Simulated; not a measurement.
A geometry optimisation was started from the structure below. Al(Me)(OiPr) (intended: SMILES [CH3][Al][O]C(C)C), torsions set: O6-Al1-C2-H3 = 90 deg, C8-C7-C9-H14 = 60 deg.

```xyz
16

Al     0.5504     0.1335     1.8695
C     -0.1077     1.4387     3.2996
H     -0.9341     1.0205     3.8786
H     -0.4495     2.3893     2.8814
H      0.7000     1.6636     4.0028
O      0.0968    -0.0905     0.2936
C     -0.2852    -0.2732    -1.0439
C     -0.5320    -1.7551    -1.3096
C      0.7938     0.2819    -1.9700
H     -1.2202     0.2845    -1.2038
H      0.3814    -2.3182    -1.1273
H     -0.8486    -1.9095    -2.3385
H     -1.3061    -2.1268    -0.6413
H      0.4869     0.1661    -3.0070
H      0.9413     1.3418    -1.7665
H      1.7329    -0.2470    -1.8173
```
Charge 0, spin multiplicity 2.

**Question.** Describe the outcome of relaxing it with PBE0/def2-TZVP, unrestricted as run.

**Answer.** After 17 energy evaluations the energy has fallen by 16.37 kJ/mol and the intended bonds are there. The end point (C1): very flat minimum (lowest mode 10 cm⁻¹; its symmetry is not resolved). The set torsions now read 68, 60°.

Final geometry:
```xyz
16

Al     0.6994     0.2790     1.5873
C      0.0036     1.2473     3.1538
H     -0.8757     0.7213     3.5398
H     -0.3120     2.2499     2.8495
H      0.7360     1.3335     3.9579
O     -0.3150     0.3139     0.2290
C     -0.4002    -0.1605    -1.0876
C     -0.5432    -1.6721    -1.1067
C      0.7859     0.3061    -1.9132
H     -1.3116     0.2749    -1.5213
H      0.3590    -2.1436    -0.7045
H     -0.6952    -2.0391    -2.1250
H     -1.3953    -1.9822    -0.4984
H      0.6804     0.0023    -2.9578
H      0.8707     1.3943    -1.8789
H      1.7133    -0.1256    -1.5236
```

At the end point <S²> = 0.75. Bonds are judged by distance (1.2 times the sum of covalent radii, 1.32 for bridging hydrogen, 1.5 where pieces are held stiffly; atoms across a flat four-ring of two O, N, S or halogen bridges, and doubly bridged s-block atoms, are not joined).
